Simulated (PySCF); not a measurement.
One of the candidates below gave these computed data.

All candidates are C5H12ClFSi2.

| technique | computed result |
| --- | --- |
| NMR, other nuclei | isotropic shieldings of nuclei other than C and H, by class: 393 (1 F), 373 (1 Si), 396 (1 Si), 946 (1 Cl) ppm [GIAO PBE0/pcSseg-1] |
| Rotational structure | rotational constants A, B, C: 1.960, 0.477, 0.417 GHz [GFN2-xTB] |
| Dipole | 2.23 D [PBE0/pcSseg-1] |
| 13C NMR | chemical shifts (computed TMS as zero) by class: 102.7 (1 C), 42.9 (1 C), 30.4 (1 C), 30.0 (1 C), 17.0 (1 C) ppm [GIAO PBE0/pcSseg-1] |
| 1H NMR | chemical shifts (computed TMS as zero) by class: 5.01 (1 H), 4.97 (1 H), 4.93 (1 H), 4.34 (1 H), 3.50 (1 H), 3.45 (1 H), 1.90 (1 H), 1.74 (1 H), 1.32 (1 H), 1.04 (3 H) ppm [GIAO PBE0/pcSseg-1] |

Gas-phase values; electronic properties from PySCF, density fitting. Levels stand in brackets. The structure is a single GFN2-xTB conformer in the gas phase; no vibrational or solvent corrections. NMR values are class means; diastereotopic atoms form classes of their own.

Question: Which candidate is it?
A. `FC/C=C\[SiH2][C@H]([SiH3])CCl`
B. `CCC[Si@@H](Cl)/C(F)=C/[SiH3]`
C. `CC[C@@H]1[SiH2][Si@@H](CCl)[C@H]1F`
D. `CC(C)=C[SiH2][C@@H](F)[SiH2]Cl`

Answer: C. It is `CC[C@@H]1[SiH2][Si@@H](CCl)[C@H]1F`. Numbering: `[CH3:1][CH2:2][C@@H:3]1[SiH2:4][Si@@H:5]([CH2:6][Cl:7])[C@H:8]1[F:9]`. Its formula, C5H12ClFSi2, gives 1 degree of unsaturation: 1 ring and 0 π bonds in the structure found. 5 carbons fall into 5 classes; from least to most shielded: sp3 C–F carbon [C8] (102.7 ppm), ring sp3 carbon bound to silicon [C3] (42.9 ppm), sp3 C–Cl carbon [C6] (30.4 ppm), chain CH2 carbon [C2] (30.0 ppm), methyl carbon [C1] (17.0 ppm). Hydrogen classes from least to most shielded: 1 H on an SiH silicon, Si5 (5.01 ppm), 1 H on an sp3 C–F carbon, C8 (4.97 ppm), 1 H on an SiH2 silicon, Si4 (4.93 ppm), 1 H on an SiH2 silicon, Si4 (4.34 ppm), 1 H on an sp3 C–Cl carbon, C6 (3.50 ppm), 1 H on an sp3 C–Cl carbon, C6 (3.45 ppm), 1 H on an sp3 carbon bound to silicon, C3 (1.90 ppm), 1 H on a chain CH2 carbon, C2 (1.74 ppm), 1 H on a chain CH2 carbon, C2 (1.32 ppm), 3 H on a methyl carbon, C1 (1.04 ppm). The other shieldings belong to: 393 ppm, alkyl fluorine [F9]; 373 ppm, SiH silicon [Si5]; 396 ppm, SiH2 silicon [Si4]; 946 ppm, alkyl chlorine [Cl7]. The optimised geometry has point group C1 and is an asymmetric top.

The others, at the same levels:
- `CC(C)=C[SiH2][C@@H](F)[SiH2]Cl` fails: its computed 13C shifts are 166.5 (1 C), 117.9 (1 C), 87.5 (1 C), 31.2 (1 C), 27.9 (1 C) ppm, 1H shifts are 5.74 (1 H), 5.53 (1 H), 5.23 (1 H), 5.12 (1 H), 4.88 (1 H), 4.46 (1 H), 2.00 (3 H), 1.91 (3 H) ppm and rotational constant A is 2.165 GHz (against 1.960 GHz).
- `FC/C=C\[SiH2][C@H]([SiH3])CCl` fails: its computed 13C shifts are 152.4 (1 C), 126.4 (1 C), 90.0 (1 C), 52.4 (1 C), 15.0 (1 C) ppm, 1H shifts are 6.51 (1 H), 5.90 (1 H), 5.51 (1 H), 5.49 (1 H), 4.58 (1 H), 4.41 (1 H), 4.05 (1 H), 3.97 (3 H), 3.57 (1 H), 0.88 (1 H) ppm and rotational constant A is 2.199 GHz (against 1.960 GHz).
- `CCC[Si@@H](Cl)/C(F)=C/[SiH3]` fails: its computed 13C shifts are 191.2 (1 C), 121.3 (1 C), 23.8 (1 C), 20.6 (1 C), 19.6 (1 C) ppm, 1H shifts are 5.84 (1 H), 5.30 (1 H), 4.24 (3 H), 1.63 (1 H), 1.23 (1 H), 1.21 (1 H), 1.13 (3 H), 0.98 (1 H) ppm and rotational constant A is 1.090 GHz (against 1.960 GHz).

Each candidate is one conformer, not necessarily the lowest. Dipoles, sizes and rotational constants follow the conformer. The torsions of the flexible species, by atom-mapped SMILES:
- `[CH3:1][CH2:2][C@@H:3]1[SiH2:4][Si@@H:5]([CH2:6][Cl:7])[C@H:8]1[F:9]`: C1–C2–C3–Si4 -71°, Si4–Si5–C6–Cl7 -85°
- `[CH3:1][C:2]([CH3:3])=[CH:4][SiH2:5][C@@H:6]([F:7])[SiH2:8][Cl:9]`: C2–C4–Si5–C6 170°, C4–Si5–C6–F7 48°, Si5–C6–Si8–Cl9 -51°
- `[F:1][CH2:2]/[CH:3]=[CH:4]\[SiH2:5][C@H:6]([SiH3:7])[CH2:8][Cl:9]`: F1–C2–C3–C4 2°, C3–C4–Si5–C6 178°, C4–Si5–C6–Si7 -66°, Si5–C6–C8–Cl9 179°
- `[CH3:1][CH2:2][CH2:3][Si@@H:4]([Cl:5])/[C:6]([F:7])=[CH:8]/[SiH3:9]`: C1–C2–C3–Si4 180°, C2–C3–Si4–Cl5 176°, C3–Si4–C6–F7 6°

Time and hardware: 4 timed runs behind this (PBE0/pcSseg-1 NMR shielding; inputs of 21 atoms) took 63 s to 3 min of wall time each, on one thread of various Arm Neoverse and Intel Xeon processors. The hosts were shared with other jobs.
